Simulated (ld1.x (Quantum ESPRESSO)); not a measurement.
Building the PAW potential for W (Z = 74) (Wu–Cohen, scalar-relativistic).

tungsten, PAW, made with ld1.x (Quantum ESPRESSO) 7.5 (Wu–Cohen, scalar-relativistic). Core [Xe] 4f14, reference 5d5 6s1 6p0. Waves: 6s (bound): rcut 2.35, rcutus 2.90 bohr; 6s channel at 0.8 Ry: rcut 2.35, rcutus 2.90 bohr; 6p (bound, empty): rcut 2.25, rcutus 2.85 bohr; 6p channel at 0.25 Ry: rcut 2.25, rcutus 2.85 bohr; 5d (bound): rcut 2.10, rcutus 2.25 bohr; 5d channel at 0.75 Ry: rcut 2.10, rcutus 2.25 bohr. Local part: all-electron potential smoothed inside 2.45 bohr (lloc = -1). Core correction: a·sin(br)/r model core inside 2.15 bohr. Augmentation charge: BESSEL, radius 2.00 bohr.

All-electron outer shells of the reference configuration (Wu–Cohen, scalar-relativistic, ld1.x):

| shell | level (eV) | outermost node (bohr) | outermost maximum (bohr) |
| --- | --- | --- | --- |
| 5p | -41.40 | 0.57 | 1.09 |
| 4f | -31.24 | – | 0.43 |
| 6s | -5.18 | 1.28 | 2.71 |
| 5d | -3.34 | 0.63 | 1.52 |
| 6p | -1.08 | 1.55 | 3.84 |

Problem. Does the generator finish with these settings?

Solution. Yes, a potential is produced and its reference levels are reproduced.

Problem. Estimate the cutoffs (Ry, on a coarse ladder) from which the occupation-weighted sum of valence levels, in a spherical-Bessel basis at the reference potential, stays within 10 and 1 mRy of its value at 400 Ry.

Solution. 18 Ry and 30 Ry.

Problem. What does a ghost test show?

Solution. Ghost state, extra bound levels that the all-electron valence spectrum of the same l lacks: p at -8.7 eV. A true bound ghost makes a file unfit for plane-wave use.

Problem. Is the overlap operator S = 1 + Σ q|β⟩⟨β| positive definite (Bessel basis up to 400 Ry)?

Solution. Yes: its lowest eigenvalue is 0.37 (s channel).

Problem. Which valence shell sets the plane-wave cutoff?

Solution. 5d: its level needs 21 Ry to come within 1 mRy, against 6 Ry for 6s.

Problem. Tests: 5d4 6s2 6p0; 5d4 6s1 6p0; 5d4 6s0 6p0; 5d3 6s2 6p1; 5d4 6s1.5 6p0; 5d2 6s0 6p0; 5d4 6s1 6p1. Which has the largest error in its energy relative to the reference configuration, and how large is it?

Solution. 5d2 6s0 6p0, with -1076 meV (all-electron minus pseudo) on +85.72 eV.

The run behind this took 2.3 s on one thread (processor not recorded).
